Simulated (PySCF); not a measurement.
Distorted geometries of Pr(CH3)3

Pr(CH3)3 (singlet in the valence; each metal's 4f electrons, 2 of them, lie in its core potential, out of spins and levels). PySCF 2.14.0, RKS PBE, Pr lcecp-1-SVP with ECP48, C def2-SVP, H def2-SVP; non-relativistic Hamiltonian with scalar-relativistic core potentials where named; density fitting; no spin-orbit coupling. Relaxed geometry:

```xyz
13

Pr    0.0000    0.0000   -0.9976
C     2.2298    0.0018    0.0271
H     3.0554    0.2546   -0.6804
H     2.2811    0.7494    0.8527
H     2.4806   -0.9884    0.4736
C    -1.1164    1.9302    0.0271
H    -1.7482    2.5188   -0.6804
H    -1.7895    1.6008    0.8527
H    -0.3844    2.6425    0.4736
C    -1.1134   -1.9319    0.0271
H    -1.3072   -2.7734   -0.6804
H    -0.4915   -2.3502    0.8527
H    -2.0963   -1.6541    0.4736
```

Order these distorted geometries by energy above the relaxed one, lowest first.
A.
```xyz
13

Pr   -0.0174   -0.0153   -0.8712
C     2.1062    0.3630    0.0497
H     3.0582    0.0291   -0.6613
H     2.3659    0.8335    0.7292
H     2.6114   -0.8785    0.5581
C    -1.1755    1.9334   -0.1744
H    -1.7619    2.7508   -0.6417
H    -1.9573    1.4493    0.9714
H    -0.4053    2.7154    0.5403
C    -1.2031   -1.9459    0.0340
H    -1.0703   -2.8776   -0.6830
H    -0.5766   -2.4732    0.7756
H    -1.9743   -1.8839    0.3944
```
B.
```xyz
13

Pr    0.1236    0.0178   -1.0256
C     2.2352   -0.0768    0.0984
H     3.0630    0.3137   -0.6520
H     2.3441    0.8344    1.0121
H     2.3806   -0.9184    0.5068
C    -1.0704    1.9109   -0.0328
H    -1.8267    2.5032   -0.7914
H    -1.8260    1.5645    0.7472
H    -0.3445    2.5419    0.5877
C    -1.1990   -1.8481    0.2067
H    -1.4302   -2.6593   -0.7635
H    -0.4112   -2.4175    0.8854
H    -2.0384   -1.7664    0.2424
```
C.
```xyz
13

Pr    0.0237   -0.0077   -0.9621
C     2.2252    0.0081   -0.0153
H     3.0466    0.2675   -0.7038
H     2.2401    0.7283    0.8739
H     2.4994   -0.9959    0.4820
C    -1.1041    1.9411    0.0621
H    -1.7536    2.5335   -0.7106
H    -1.8038    1.5947    0.8740
H    -0.4312    2.6359    0.4623
C    -1.0796   -1.9228    0.0376
H    -1.2767   -2.8024   -0.6817
H    -0.4861   -2.3412    0.8543
H    -2.0999   -1.6390    0.4487
```

C (0.22 eV), B (4.30 eV), A (6.59 eV).

Which forces (eV/Å) act in the one that lies 0.22 eV up?


```
Pr  -0.41  0.25 -0.35
C    0.26 -0.65  1.68
H    0.35  0.16 -0.12
H    0.07 -0.27 -0.75
H   -0.23  0.78 -0.60
C   -2.43 -1.15 -1.74
H    0.69 -0.76  0.92
H    0.21  0.20 -0.25
H    1.58  1.65  1.08
C   -1.18 -0.55 -0.90
H    0.19  0.77  0.56
H    0.32 -0.26  0.61
H    0.58 -0.15 -0.13
```
Forces carry noise of the integration grid, about 0.01 to 0.03 eV/Å.

An lcecp potential fixes the number of 4f electrons, so in runs with it no electron can move into or out of that shell.

Timing: 4 timed runs behind this (inputs of 13 atoms) took 16 s to 3.8 min of wall time each, on 2 threads of Intel Xeon Platinum 8259CL (Skylake/Cascade Lake). The hosts were shared with other jobs.
